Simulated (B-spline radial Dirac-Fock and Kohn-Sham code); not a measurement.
Z = 111 (roentgenium), transition energy 500 keV. Calculated with a radial B-spline solver, using a Dirac-Hartree-Slater potential of the neutral atom with a Latter tail (no hole, which puts coefficients of high multipoles low close above an edge), finite nucleus with surface currents. Subshells that would emit electrons below 1 keV are left out.

Problem. A pure transition shows α(K) = 1.06, L1/L2 = 4.60 and L1/L3 = 557. What is its multipolarity?
A. M3
B. M1
C. E4
D. E3
E. M4
F. M2
G. E1
H. E2

Solution. B. For comparison, α(K), L1/L2, L1/L3 are E1 0.0184, 2.54, 8.49; E2 0.0607, 0.458, 3.18; E3 0.138, 0.309, 3.33; E4 0.263, 0.252, 3.08; M2 1.85, 4.39, 25.2; M3 2.66, 3.42, 4.93; M4 3.89, 2.78, 2.02.
